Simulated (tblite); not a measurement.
C4H11NSi2.
Structure used (GFN2-xTB), in Å, numbered top down from 1:
```
atom  x, y, z in Å
C1    -1.4856   -1.1613    1.0277
C2    -0.9571    0.1662    0.4727
C3    -1.5975    0.4326   -0.7920
N4    -2.1132    0.6356   -1.7925
C5     0.5748    0.1928    0.3217
Si6    1.1746    1.9305   -0.2013
Si7    1.2462   -1.1873   -0.8174
H8    -0.9711   -1.4031    1.9555
H9    -1.3185   -1.9672    0.3165
H10   -2.5537   -1.0946    1.2291
H11   -1.2607    0.9739    1.1552
H12    0.9833    0.0089    1.3225
H13    0.6214    2.9088    0.7437
H14    2.6340    1.9544   -0.1165
H15    0.7263    2.2411   -1.5545
H16    2.6571   -0.9155   -1.0894
H17    1.1586   -2.4853   -0.1374
H18    0.4725   -1.2241   -2.0552
```

Computed values, GFN2-xTB/tblite, gas phase, harmonic and unscaled. The method is semi-empirical: single wavenumbers can be off by several per cent or more. Modes of hydrogen on silicon can be 10 to 20 % off. One conformer, not necessarily the lowest.

Harmonic wavenumbers (cm⁻¹): 54.3, 106.0, 117.9, 122.4, 167.2, 182.6, 221.0, 233.7, 301.1, 338.4, 493.8, 515.1, 522.0, 529.3, 552.0, 621.0, 684.3, 766.7, 779.0, 783.5, 787.8, 799.7, 822.1, 838.4, 858.9, 981.6, 1034.9, 1078.4, 1106.5, 1145.7, 1189.4, 1275.3, 1316.0, 1407.8, 1490.2, 1496.2, 2224.5, 2230.0, 2271.2, 2285.0, 2298.6, 2312.3, 2405.4, 2873.2, 2904.5, 3024.8, 3030.8, 3039.9.

A = 1790, B = 1453, C = 1138 MHz; mass 129.043 u (most abundant isotopes); point group C1, symmetry number 1.

Problem. What is the zero-point energy?

Solution. Half the sum of the wavenumbers: 28310 cm⁻¹ = 80.94 kcal/mol.

Problem. What is S at 298.15 K and 1 bar for an ideal gas of classical rigid rotors and harmonic oscillators?

Solution. Translation 40.50, rotation 29.08, vibration 31.31: S = 100.9 cal/(mol K).

Problem. And Cp and H(298.15 K) − H(0)?

Solution. Cp = 41.71 cal/(mol K), of which vibrations give 33.76 (their classical limit is 48 R = 95.4); H(298.15 K) − H(0) = 7.46 kcal/mol without the zero-point energy, 5.09 from vibrations.

Problem. How do the functions run with temperature in this model?

Solution. 
```tsv
T (K)	S (cal/(mol K))	Cp (cal/(mol K))	H − H(0) (kcal/mol)	G − H(0) (kcal/mol)	ln q(vib)
50	57.9	13.1	0.48	-2.41	0.36
100	69.2	20.0	1.32	-5.60	1.52
373.15	111.0	48.8	10.86	-30.57	9.32
500	126.7	58.4	17.69	-45.67	12.88
750	153.1	71.8	34.09	-80.76	19.48
1000	175.1	80.6	53.22	-121.87	25.47
```

q(vib) and H(0) count from the zero-point level.

Problem. Which modes carry the vibrational entropy at 298.15 K?

Solution. 54.3 cm⁻¹: 4.65; 106.0 cm⁻¹: 3.34; 117.9 cm⁻¹: 3.13; 122.4 cm⁻¹: 3.06; 167.2 cm⁻¹: 2.47; 182.6 cm⁻¹: 2.30 cal/(mol K); the other 42 give 12.35 together.

Problem. Blend soft modes into free rotors: weight 1/[1 + (100 cm⁻¹/ν̃)⁴] for the oscillator and the rest for a rotor with moment μB/(μ + B), μ = h/(8π²ν), B = 10⁻⁴⁴ kg m². What vibrational entropy results?

Solution. 29.70 cal/(mol K) in place of 31.31, which changes −T·S at 298.15 K by +0.48 kcal/mol.

Hindered rotation and anharmonicity are outside this model. Other conformers, if any are populated, would add a mixing term that is left out. The structure is chiral; the term R ln 2 for an equal mix with its mirror image is left out.

The run took 0.9 s on Intel Xeon at 2.70 GHz, one thread (shared host). This covers the Hessian and the dipole derivatives.
